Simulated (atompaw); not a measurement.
**Cr (Z = 24) PAW (atompaw): all-electron and pseudo phase curves**

Cr (Z = 24), PAW, made with atompaw 4.2.0.5 (PBE, scalar-relativistic). Core [Ar], reference 3d4 4s0 4p0 (charge +2). Waves: 4s (bound, empty): rc 2.65 bohr; 4s channel at 0.35 Ry: rc 3.00 bohr; 4p (bound, empty): rc 3.00 bohr; 4p channel at -0.3 Ry: rc 3.00 bohr; 3d (bound): rc 1.90 bohr; 3d channel at 1.15 Ry: rc 1.90 bohr. Local part: troulliermartins scheme with l = 3 at 1 Ry, radius 2.75 bohr. Core correction: smooth core density matched at 2.55 bohr. Augmentation charge: sinc compensation charge, radius 2.85 bohr; PAW radius 3.00 bohr; waves and projectors: custom polynom2 7 10 vanderbiltortho.

The phase is arctan(r·u′/u) with u = r·R(r), unwrapped; energies in Ry, scanned from -4 to 5 Ry. A pole is an energy at which the radial function vanishes at the test radius. The pseudo phase is shifted by a multiple of π to meet the all-electron one at the reference energy, and phase errors are pseudo minus all-electron; the curves can meet again beyond the range given. Levels narrower than the energy grid can be missing from the lists of poles.

```
channel  radius (bohr)  reference energy (Ry)  poles, all-electron  poles, pseudo  unbroken range about the reference energy with phases within 0.05 rad  phase error 1 Ry above the reference energy (rad)
      s           3.01                  -1.37                -0.33    -0.34, 1.20                                                              below 1.0                                             -0.001
      p           3.01                  -0.99                 0.47     0.46, 3.45                                                              below 1.9                                             -0.000
      d           3.01                  -1.68          -1.60, 1.86    -1.60, 1.88                                                             below -0.2                                             +0.016
```

Phases in the p channel:

```
E (Ry)  all-electron  pseudo
 -4.00         1.365   1.363
 -3.52         1.342   1.340
 -3.04         1.309   1.308
 -2.56         1.259   1.259
 -2.08         1.170   1.170
 -1.60         0.959   0.959
 -1.12         0.139   0.139
 -0.64        -1.091  -1.091
 -0.16        -1.418  -1.418
  0.32        -1.544  -1.545
  0.80        -1.622  -1.624
  1.28        -1.689  -1.696
  1.76        -1.766  -1.795
  2.24        -1.891  -2.074
  2.72        -2.199  -4.078
  3.20        -3.342  -4.627
  3.68        -4.233  -4.774
  4.16        -4.468  -4.910
  4.64        -4.566  -5.200
```

Time and hardware: the atompaw run behind this took 2.9 s on one thread (processor not recorded).
